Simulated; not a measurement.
Gd4+, configuration [Xe] 4f5 5d1 (not the ground configuration). Calculated with a radial shooting solver on a logarithmic mesh with Libxc functionals: Dirac Kohn-Sham, BLYP, spin-unpolarised, spherical densities, point nucleus; open shells are shared between the two j in proportion to 2j + 1.

Normalised radial functions P(r) = r R(r) (large component), r in bohr:

r	5s1/2	5p3/2	4f7/2
0.003508	0.1170	0.0072	0.0000
0.004084	0.1281	0.0096	0.0000
0.004717	0.1385	0.0124	0.0000
0.005491	0.1490	0.0162	0.0000
0.006393	0.1585	0.0212	0.0000
0.007383	0.1658	0.0271	0.0000
0.008595	0.1709	0.0351	0.0000
0.01001	0.1720	0.0450	0.0000
0.01165	0.1681	0.0573	0.0001
0.01345	0.1583	0.0713	0.0001
0.01566	0.1401	0.0891	0.0002
0.01823	0.1127	0.1097	0.0003
0.02105	0.0774	0.1319	0.0005
0.02451	0.0301	0.1573	0.0008
0.02853	-0.0265	0.1835	0.0015
0.03295	-0.0862	0.2072	0.0024
0.03836	-0.1510	0.2278	0.0041
0.04466	-0.2105	0.2400	0.0069
0.05199	-0.2552	0.2386	0.0113
0.06005	-0.2739	0.2197	0.0180
0.0699	-0.2585	0.1768	0.0289
0.08138	-0.1996	0.1076	0.0456
0.09398	-0.1027	0.0194	0.0690
0.1094	0.0342	-0.0906	0.1044
0.1274	0.1856	-0.2032	0.1542
0.1471	0.3123	-0.2925	0.2178
0.1713	0.3907	-0.3437	0.3048
0.1994	0.3772	-0.3273	0.4132
0.2321	0.2542	-0.2302	0.5413
0.268	0.0482	-0.0692	0.6755
0.312	-0.2167	0.1446	0.8212
0.3633	-0.4540	0.3522	0.9571
0.4195	-0.5763	0.4864	1.0624
0.4884	-0.5374	0.5098	1.1332
0.5686	-0.3131	0.3859	1.1511
0.6566	0.0285	0.1457	1.1166
0.7644	0.4373	-0.1868	1.0312
0.8899	0.7926	-0.5266	0.9071
1.036	1.0115	-0.7988	0.7595
1.196	1.0601	-0.9458	0.6119
1.393	0.9585	-0.9648	0.4611
1.622	0.7544	-0.8606	0.3262
1.873	0.5307	-0.6889	0.2202
2.18	0.3195	-0.4829	0.1344
2.538	0.1656	-0.2973	0.0748
2.931	0.0763	-0.1649	0.0388
3.412	0.0281	-0.0758	0.0171
3.972	0.0083	-0.0289	0.0065
4.625	0.0019	-0.0089	0.0020
5.341	0.0004	-0.0023	0.0005
6.218	0.0000	-0.0004	0.0001
7.238	0.0000	-0.0001	0.0000
8.359	0.0000	0.0000	0.0000
9.732	0.0000	0.0000	0.0000

5s1/2: eigenvalue -95.020 eV, 4 radial nodes at r = 0.0266, 0.106, 0.276, 0.650 bohr, <r> = 1.27 bohr, 90 % of the charge inside 1.82 bohr. 5p3/2: eigenvalue -68.761 eV, 3 radial nodes at r = 0.0967, 0.282, 0.704 bohr, <r> = 1.47 bohr, 90 % of the charge inside 2.11 bohr. 4f7/2: eigenvalue -61.002 eV, 0 radial nodes, <r> = 0.771 bohr, 90 % of the charge inside 1.27 bohr.

Run time: the calculation behind this took 0.22 s (wall time) on one thread (processor not recorded).
